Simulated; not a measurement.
Saddle point of C$_{3}$H$_{7}$Si, doublet (C₃H₄ (C#CC) + SiH₃ → C₃H₇Si ([CH3][C][CH][SiH3]); bonds formed: C1–Si4), PBE0-D4/def2-TZVP structure:

C1  (0.292, -1.261, 0.810)
C2  (0.961, -0.633, 0.016)
C3  (1.621, 0.236, -0.932)
Si4  (-1.863, 0.270, 0.712)
H5  (-0.045, -1.993, 1.506)
H6  (1.260, 1.263, -0.826)
H7  (2.702, 0.239, -0.772)
H8  (1.429, -0.091, -1.956)
H9  (-2.131, -0.085, -0.708)
H10  (-1.052, 1.517, 0.765)
H11  (-3.175, 0.538, 1.385)
(Å)

Energies are electronic, without zero-point energy. Barriers and step energies count from the start structure reached by relaxing down the imaginary mode; all methods use the PBE0-D4 structures, on which another method's saddle can fall below an end. Computed with an electronic-structure code (basis: def2-TZVPP, with def2-QZVPP for the basis limit); correlated methods freeze the cores; orbitals are unrestricted. B3LYP uses VWN-RPA correlation. Extrapolation: Hartree–Fock as exp(−7.88 √X), correlation as X^−2.97.

```
      method  barrier (kcal/mol)  step energy (kcal/mol)
       SPW92               -2.44                  -31.28
      PBE-D4                   ?                  -27.11
     BLYP-D4                1.08                  -23.90
   r2SCAN-D4                1.02                  -29.31
      B97M-V                2.10                  -28.27
     PBE0-D4                1.37                  -29.04
    B3LYP-D4                2.22                  -25.71
  r2SCAN0-D4                1.82                  -30.46
    BHLYP-D4                3.76                  -28.23
CAM-B3LYP-D4                   ?                  -26.59
     wB97X-V                3.15                  -28.49
     wB97M-V                3.09                  -26.38
      B2PLYP                3.74                  -24.04
    PBE-QIDH                3.45                  -27.49
  RPA on PBE                4.57                  -23.26
          HF                   ?                  -27.50
         MP2                9.21                  -16.71
        CCSD                5.04                  -24.35
     CCSD(T)                4.31                  -23.94
```

(1) Fill in the withheld barriers. (Judge from chemistry; the value comes from the calculation.)

The T1 diagnostic stays at or below 0.028. ⟨S²⟩ of the unrestricted Hartree–Fock references: 0.75 to 0.91 (a pure state has 0.75). The unrestricted reference is spin-contaminated, which hurts MP2 most.

## Answers

(1) Computed: PBE-D4 -0.04; HF 8.27; CAM-B3LYP-D4 3.43 kcal/mol. Each is the energy of the saddle less that of the start structure, by the same method.

For comparison, the barrier by CCSD(T) at an estimated basis limit (MP2 extrapolated from triple and quadruple zeta, plus CCSD(T) − MP2 in triple zeta) is 4.22 kcal/mol.

Radical steps of this kind take place in plasma deposition and etching.

Labels in which every atom is bracketed show which atoms are joined, not bond orders.

For scale, one of the runs: CCSD(T)/def2-TZVPP, 233 basis functions, launched by `dft run in.yaml --threads 8 --pin off --events-out ev --progress --plain --max-ram 19148MiB`. Hardware: 8 CPU threads of a Oxide Virtual Turin-like, shared host. Wall time 97 s; peak host memory 11 GiB.
